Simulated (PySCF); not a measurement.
C8H9, charge +1, singlet, geometry from GFN2-xTB (a state made from the parent by changing its charge). Base run: MP2/STO-3G run with PySCF.

PySCF was given this input:
```python
from pyscf import gto, scf, mp

mol = gto.M(
    atom='''
C    -2.84464279    0.04649701    0.04060644
C    -1.48483725    0.02225562    0.02242319
C    -0.76721335   -1.12416684   -0.46941049
C     0.59476820   -1.13705917   -0.48473511
C     1.33864793   -0.02942992   -0.01831570
C     2.80491693   -0.04042694   -0.03932069
C     0.64740215    1.10710817    0.46627047
C    -0.71265377    1.14338300    0.49109166
H    -3.42911114   -0.79014362   -0.31122033
H    -3.38924429    0.90372228    0.40659655
H    -1.33265729   -1.97290228   -0.82446482
H     1.12585374   -2.00167110   -0.85463579
H     3.21163936   -1.01549099   -0.29212431
H     3.20888197    0.29839456    0.91641367
H     3.16210023    0.68717761   -0.77495889
H     1.22144110    1.95096191    0.82007961
H    -1.23723184    2.01098602    0.86265594
''',
    basis='sto-3g',
    charge=1,
    verbose=4,
)

mf = scf.RHF(mol)
mf.kernel()

pt = mp.MP2(mf, frozen=8)
pt.kernel()
print('E(MP2) = %.10f' % pt.e_tot)
mf.analyze()
```

Each row names what was changed in the base input (with any setting that the change needs).

```
change              basis functions      E (Eh)  MP2 correlation (Eh)  SCF-reference HOMO (eV)  SCF-reference HOMO-LUMO gap (eV)
------------------  ---------------  ----------  --------------------  -----------------------  --------------------------------
base                             49  -304.69675              -0.45137                   -13.71                             10.47
basis = 3-21G                    90  -306.89336              -0.68276                   -14.69                              9.75
basis = pcseg-0                  90  -307.76212              -0.68672                   -14.81                              9.70
basis = 6-31G                    90  -308.49868              -0.67699                   -14.55                              9.72
basis = def2-SV(P)              130  -308.64227              -0.96624                   -14.68                              9.72
basis = 6-31G*                  130  (withheld)            (withheld)               (withheld)                        (withheld)
```

Complete the blanks.


- basis = 6-31G*, E (Eh): -308.90966
- basis = 6-31G*, MP2 correlation (Eh): -0.97754
- basis = 6-31G*, SCF-reference HOMO (eV): -14.49
- basis = 6-31G*, SCF-reference HOMO-LUMO gap (eV): 9.76

Totals compare only among sets that treat the same electrons; sets with core potentials leave the core out.
